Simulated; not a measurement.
Reactions of C2H9AlN2 (`CN[CH2][AlH][NH2]`).

Program: an electronic-structure code. Geometries: PBE0-D4/def2-TZVP. ΔE: electronic, gas phase. CBS: MP2 limit from def2 TZ/QZ plus the TZ coupled-cluster correction, frozen cores. This one scheme is used for every species. For Br outer-core shells are correlated without core-valence functions, which leaves a few kJ/mol of doubt a bond. Scalar relativity is left out up to krypton. Each species was taken in one conformer, which may not be the lowest.

Q: Order these by ΔE at CCSD(T)/CBS, lowest first. (Estimate.)
A. `CN[CH2][AlH][NH2]` + `C=N` → `C=[N][AlH][NH2]` + `CNC`
B. `CN[CH2][AlH][NH2]` + HBr → `[NH2][AlH][Br]` + `CNC`
C. `CN[CH2][AlH][NH2]` + H₂O → `[NH2][AlH][OH]` + `CNC`
D. `CN[CH2][AlH][NH2]` + NH₃ → `CNCN` + `[NH2][AlH2]`
E. `CN[CH2][AlH][NH2]` + `[SiH3]N[SiH3]` → `[NH2][AlH][N]([SiH3])[SiH3]` + `CNC`
F. `CN[CH2][AlH][NH2]` + CH₃NH₂ → `C[NH][AlH][NH2]` + `CNC`

A: B (-186.4 kJ/mol), C (-150.8 kJ/mol), E (-121.7 kJ/mol), F (-102.1 kJ/mol), A (-82.0 kJ/mol), D (+43.1 kJ/mol).

Largest T1 diagnostic: 0.013, for `C=[N][AlH][NH2]`.

Wall-clock times of runs on species here: PBE0-D4/def2-TZVP vibrational analysis (13 runs), 0.8 s to 3.1 min each. They ran on 2 threads of AMD EPYC 7R13 or Arm Neoverse V1 (where recorded). Some shared hosts; development build.
